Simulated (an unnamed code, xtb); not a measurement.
## A geometry optimisation of CHBF2 with r2SCAN-D4/def2-SVP

The starting geometry of this gas-phase singlet has its atoms placed at random.

```yaml
atoms:
  - { symbol: C, position_ang: [0.7215, 0.0471, 0.4704] }
  - { symbol: B, position_ang: [-0.1122, 0.7735, -1.2550] }
  - { symbol: F, position_ang: [0.3654, -1.3186, -0.4035] }
  - { symbol: F, position_ang: [0.5190, -1.1950, 0.8496] }
  - { symbol: H, position_ang: [1.4678, -0.6795, 0.8747] }
```

**Question.** One run relaxed it with r2SCAN-D4/def2-SVP. What is a likely outcome?

**Answer.** It ends as `[B]C(F)F`. Contacts that open: F3–F4 (1.27 → 2.23 Å), F4–H5 (1.08 → 2.02 Å). Contacts that close: C1–B2 (2.05 → 1.62 Å), C1–F3 (1.66 → 1.37 Å).

The energy falls by 19.33 eV over 12 steps:

```csv
step,E − E(last) (eV)
1,19.329
2,10.837
3,5.964
5,1.412
6,0.319
7,0.132
8,0.053
10,0.006
11,0.000
12,0.000
```

Final geometry (Å):

```xyz
5

C     0.6987   -0.4770    0.1503
B    -0.0803    0.7525   -0.5701
F     0.6951   -1.4944   -0.7649
F    -0.0873   -0.8327    1.2125
H     1.7353   -0.3209    0.5083
```

From the same start GFN2-xTB ends elsewhere, at `FB=CF`.

From so rough a start the end depends on the optimiser's path, so another program may land elsewhere. The end wasn't checked by frequencies. Run with the unnamed code, 57 s on 1 thread of Intel(R) Xeon(R) Processor @ 2.50GHz (Skylake/Cascade Lake), on a shared host.
